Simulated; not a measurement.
C10H13Rh⁻, that is RhCp(isoprene) with one electron more. Charge -1, multiplicity 2. Geometry PBE-D4/def2-SVP; atoms count from 1.

```tsv
atom	x (Å)	y (Å)	z (Å)
Rh1	0.337	-0.275	-0.088
C2	-1.373	-2.021	0.178
C3	-0.092	-2.511	0.580
C4	0.771	-2.515	-0.570
C5	0.012	-2.042	-1.695
C6	-1.289	-1.682	-1.217
H7	-2.247	-1.881	0.827
H8	0.184	-2.845	1.589
H9	1.802	-2.891	-0.597
H10	0.381	-1.930	-2.722
H11	-2.110	-1.286	-1.831
C12	0.647	1.093	1.762
C13	-0.021	1.683	0.648
C14	-1.417	2.250	0.761
C15	0.684	1.747	-0.630
C16	1.992	1.206	-0.763
H17	0.072	0.949	2.694
H18	-1.967	2.163	-0.201
H19	-2.000	1.709	1.534
H20	-1.408	3.330	1.048
H21	0.147	2.173	-1.499
H22	2.439	1.150	-1.771
H23	1.738	1.182	1.894
H24	2.716	1.245	0.068
```

In the def2 sets Rh takes a core potential; there is no spin–orbit coupling. Single mean-field runs in def2-TZVP are fitted with def2-universal-jkfit. The highest occupied level of the relaxed charge -1 doublet lies above zero (up to 1.14 eV). By energy differences it is unbound by 0.53 eV (each at its own geometry, against the charge 0 singlet, at PBE0-D4/def2-TZVP) and held by the finite basis.

**Question.** Estimate the Mulliken populations from the PBE0/def2-TZVP orbitals of the program.

**Answer.** 
```json
{"atom": "Rh1", "charge (e)": "0.44", "spin (α − β)": "0.66", "d electrons": "7.87"}
{"atom": "C2", "charge (e)": "-0.21", "spin (α − β)": "0.08", "d electrons": "–"}
{"atom": "C3", "charge (e)": "-0.21", "spin (α − β)": "0.02", "d electrons": "–"}
{"atom": "C4", "charge (e)": "-0.23", "spin (α − β)": "-0.01", "d electrons": "–"}
{"atom": "C5", "charge (e)": "-0.21", "spin (α − β)": "0.08", "d electrons": "–"}
{"atom": "C6", "charge (e)": "-0.21", "spin (α − β)": "-0.03", "d electrons": "–"}
{"atom": "H7", "charge (e)": "0.08", "spin (α − β)": "0.00", "d electrons": "–"}
{"atom": "H8", "charge (e)": "0.08", "spin (α − β)": "0.00", "d electrons": "–"}
{"atom": "H9", "charge (e)": "0.08", "spin (α − β)": "0.00", "d electrons": "–"}
{"atom": "H10", "charge (e)": "0.08", "spin (α − β)": "0.00", "d electrons": "–"}
{"atom": "H11", "charge (e)": "0.07", "spin (α − β)": "0.00", "d electrons": "–"}
{"atom": "C12", "charge (e)": "-0.35", "spin (α − β)": "0.13", "d electrons": "–"}
{"atom": "C13", "charge (e)": "0.06", "spin (α − β)": "-0.01", "d electrons": "–"}
{"atom": "C14", "charge (e)": "-0.44", "spin (α − β)": "0.00", "d electrons": "–"}
{"atom": "C15", "charge (e)": "-0.29", "spin (α − β)": "0.00", "d electrons": "–"}
{"atom": "C16", "charge (e)": "-0.35", "spin (α − β)": "0.11", "d electrons": "–"}
{"atom": "H17", "charge (e)": "0.06", "spin (α − β)": "0.00", "d electrons": "–"}
{"atom": "H18", "charge (e)": "0.10", "spin (α − β)": "0.00", "d electrons": "–"}
{"atom": "H19", "charge (e)": "0.11", "spin (α − β)": "0.00", "d electrons": "–"}
{"atom": "H20", "charge (e)": "0.09", "spin (α − β)": "0.00", "d electrons": "–"}
{"atom": "H21", "charge (e)": "0.06", "spin (α − β)": "0.00", "d electrons": "–"}
{"atom": "H22", "charge (e)": "0.06", "spin (α − β)": "0.00", "d electrons": "–"}
{"atom": "H23", "charge (e)": "0.07", "spin (α − β)": "-0.01", "d electrons": "–"}
{"atom": "H24", "charge (e)": "0.08", "spin (α − β)": "-0.01", "d electrons": "–"}
```
Mulliken values depend strongly on the basis.

**Question.** Where does the spin sit?

**Answer.** Summed by element: Rh 0.66, C 0.37, H -0.03, of 1 unpaired in all. Largest on single atoms: Rh1 0.66, C12 0.13, C16 0.11.

**Question.** And the Mayer bond orders between heavy atoms (over 0.3)?

**Answer.** Rh1–C12 0.51 (2.32 Å); Rh1–C13 0.43 (2.12 Å); Rh1–C15 0.47 (2.12 Å); Rh1–C16 0.51 (2.32 Å); C2–C3 1.34 (1.43 Å); C2–C6 1.29 (1.44 Å); C3–C4 1.30 (1.44 Å); C4–C5 1.30 (1.44 Å); C5–C6 1.34 (1.43 Å); C12–C13 1.43 (1.43 Å); C13–C14 0.93 (1.51 Å); C13–C15 1.15 (1.46 Å); C15–C16 1.49 (1.42 Å).
